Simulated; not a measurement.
The numbers below are computed, except where a source is named.
Md V, configuration [Rn] 5f11.

Code: a radial shooting solver on a logarithmic mesh with Libxc functionals. Model: scalar-relativistic Kohn-Sham, LDA (Slater exchange, Perdew-Wang correlation), spin-polarised, spherical densities, finite nucleus; open shells are filled with parallel spins first (spin-orbit coupling, left out, can overturn this in heavy ions); Fermi nuclear charge, rms radius 5.89 fm (estimated from 0.836 A^(1/3) + 0.57 fm).

Energy parts (hartree):
total: -35588.0585
kinetic: 43709.6940
electron-nucleus: -91659.3172
Hartree: 12903.8985
exchange-correlation: -542.3337

Orbitals (lengths in bohr, moments of r in powers of bohr; <r^-3> diverges for s and p1/2):
orbital  occ.  eigenvalue (hartree)  <r^-3>
1s down     1             -5371.075       -
1s up       1             -5371.075       -
2s up       1             -1043.695       -
2s down     1             -1043.693       -
2p up       3             -835.7722   71400
2p down     3             -835.7711   71400
3s up       1             -272.4470       -
3s down     1             -272.4296       -
3p up       3             -215.9324   17970
3p down     3             -215.9140   17970
3d up       5             -173.7223    1816
3d down     5             -173.7072    1816
4s up       1             -74.28199       -
4s down     1             -74.26920       -
4p up       3             -55.89030    4964
4p down     3             -55.87839    4964
4d up       5             -39.81926   465.5
4d down     5             -39.80609   465.5
4f up       7             -23.66184   107.7
4f down     7             -23.64366   107.7
5s up       1             -18.55179       -
5s down     1             -18.49961       -
5p up       3             -12.60779    1304
5p down     3             -12.54451    1307
5d up       5              -7.05802   103.3
5d down     5              -6.98800   103.6
6s up       1              -4.00226       -
6s down     1              -3.94611       -
6p up       3              -2.55243   220.2
6p down     3              -2.51297   215.6
5f up       7              -1.98045   13.70
5f down     4              -1.91437   13.59
6d up       0              -1.32429   10.64
6d down     0              -1.30557   10.27
7s up       0              -1.28332       -
7s down     0              -1.27343       -

The highest occupied level is 5f down at -52.093 eV. The spin density at the nucleus is -12.25 e/bohr^3 (1s 0.00, 2s -3.68, 3s -15.20, 4s 10.62, 5s -48.90, 6s 44.90). The density falls to 0.001 e/bohr^3 at r = 3.12 bohr. Spin moment in Bohr magnetons: 3. Summed over all electrons, <r^2> = 44.09 bohr^2, which gives a Langevin (diamagnetic) susceptibility term of -34.9 x 10^-6 cm^3/mol. The electron density at the nucleus is 1.489e+07 e/bohr^3 (large components only). For comparison, the ionisation energy in NIST's Atomic Spectra Database is 54 eV (theoretical). In exact Kohn-Sham theory the highest level is minus the ionisation energy, but local and semilocal functionals leave it too shallow, through self-interaction and a potential that decays too fast; potentials with the right tail come closer.

The calculation behind this needed 0.38 s of wall time on one thread (processor not recorded).
